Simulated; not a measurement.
Reactions of C$_{3}$H$_{7}$GaO (`CC(O)=[CH][GaH2]`).

Calculated with an electronic-structure code (gas phase, PBE0-D4/def2-TZVP geometries, no zero-point term in ΔE). CCSD(T)/CBS adds triple-zeta CCSD(T) − MP2 to the extrapolated MP2 energy (def2 sets, frozen cores). This one scheme is used for every species. Double bonds are as drawn, so ΔE can hold a change between cis and trans. Functionals use def2-TZVPP. B3LYP here is the variant with VWN-RPA as its local correlation; programs differ in this. def2 core potentials past Kr. For Br, Ga, Sb outer-core shells are correlated without core-valence functions, which leaves a few kJ/mol of doubt a bond. Scalar relativity is left out up to krypton. Each species was taken in one conformer, which may not be the lowest. Close contacts that the SMILES don't draw, and that count in the energies: H···Ga 2.00 Å in `CB/N=[CH]\[GaH2]`.

```csv
reaction,B3LYP-D4 (kcal/mol),PBE-D4 (kcal/mol),r2SCAN-D4 (kcal/mol),CCSD(T)/CBS(def2) (kcal/mol)
`C/C(O)=[CH]/[GaH2]` + `[OH][SbH2]` → `[GaH2][O][SbH2]` + `C=C(C)O`,-15.1,-12.3,-13.7,-14.3
`C/C(O)=[CH]/[GaH2]` + `[SiH3]N[SiH3]` → `[SiH3][N]([SiH3])[GaH2]` + `C=C(C)O`,-10.9,-9.5,-10.1,-11.6
`C/C(O)=[CH]/[GaH2]` + CH₃OH → `C[O][GaH2]` + `C=C(C)O`,-12.5,-10.5,-11.8,-11.2
`C/C(O)=[CH]/[GaH2]` + `C=NBC` → `CB/N=[CH]\[GaH2]` + `C=C(C)O`,20.5,21.8,20.4,18.2
`C/C(O)=[CH]/[GaH2]` + HBr → `[GaH2][Br]` + `C=C(C)O`,-29.4,-27.3,-29.0,-28.5
`C/C(O)=[CH]/[GaH2]` + HBr → `C/C(O)=C/Br` + `[GaH3]`,14.9,14.7,15.6,16.4
`C/C(O)=[CH]/[GaH2]` + HCl → `[Cl][GaH2]` + `C=C(C)O`,-27.1,-24.9,-26.7,-25.9
```

Largest T1 diagnostic: 0.016, for `[GaH2][O][SbH2]`.

Wall-clock times of runs on species here (2 to 12 atoms): PBE0-D4/def2-TZVPP single point (16 runs), 0.2 to 4.9 s each; B3LYP-D4/def2-TZVPP single point (16 runs), 0.25 to 7 s each; PBE0-D4/def2-TZVP relaxation (16 runs), 0.65 s to 2.2 min each; PBE0-D4/def2-TZVP vibrational analysis (15 runs), 1.5 s to 3.8 min each. They ran on 2 to 4 threads of various AMD EPYC, Arm Neoverse and Intel Xeon processors (where recorded). Some hosts were shared, and the program was a development build.
